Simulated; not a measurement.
Values are calculated unless marked as measured or tabulated.
All-electron atom: Pu63+ in [Ar] 3d10 4s2 4p1 (the NIST ground configuration).

Code: a radial shooting solver on a logarithmic mesh with Libxc functionals. Model: non-relativistic Kohn-Sham, PBE, spin-polarised, spherical densities, point nucleus; open shells are filled with parallel spins first (spin-orbit coupling, left out, can overturn this in heavy ions); relativity is left out, which matters for an element this heavy.

Energy parts (eV):
total: -642675.54
kinetic: 642628.14
electron-nucleus: -1379685.01
Hartree: 102477.94
exchange-correlation: -8096.61

Orbitals (lengths in bohr, moments of r in powers of bohr; r(90%) holds 90 % of the orbital's charge):
| orbital | occ. | eigenvalue (eV) | <1/r> | <r> | r(90%) |
|---|---|---|---|---|---|
| 1s up | 1 | -108918.5 | 93.45 | 0.01608 | 0.0286 |
| 1s down | 1 | -108917.1 | 93.45 | 0.01608 | 0.0286 |
| 2s up | 1 | -22097.91 | 22.23 | 0.06710 | 0.103 |
| 2s down | 1 | -22097.17 | 22.23 | 0.06710 | 0.103 |
| 2p up | 3 | -21534.68 | 22.27 | 0.05656 | 0.0911 |
| 2p down | 3 | -21533.45 | 22.27 | 0.05656 | 0.0911 |
| 3s up | 1 | -8218.621 | 8.990 | 0.1632 | 0.236 |
| 3s down | 1 | -8217.067 | 8.992 | 0.1632 | 0.236 |
| 3p up | 3 | -7954.992 | 8.948 | 0.1544 | 0.228 |
| 3p down | 3 | -7953.310 | 8.949 | 0.1543 | 0.228 |
| 3d up | 5 | -7475.740 | 8.871 | 0.1333 | 0.204 |
| 3d down | 5 | -7474.315 | 8.872 | 0.1333 | 0.204 |
| 4s up | 1 | -4219.172 | 4.690 | 0.3105 | 0.436 |
| 4s down | 1 | -4211.104 | 4.690 | 0.3105 | 0.436 |
| 4p up | 1 | -4099.617 | 4.648 | 0.3046 | 0.432 |
| 4p down | 0 | -4091.652 | 4.649 | 0.3046 | 0.432 |

The highest occupied level is 4p up at -4099.6 eV. The electron density at the nucleus is 6.015e+05 e/bohr^3. The spin density at the nucleus is -5.077 e/bohr^3 (1s -4.175, 2s 0.425, 3s -1.396, 4s 0.070). Summed over all electrons, <r^2> = 0.7863 bohr^2, which gives a Langevin (diamagnetic) susceptibility term of -0.623 x 10^-6 cm^3/mol. Virial ratio -V/T = 2.00007.

Timing: the run behind this needed 0.13 s of wall time on one thread (processor not recorded).
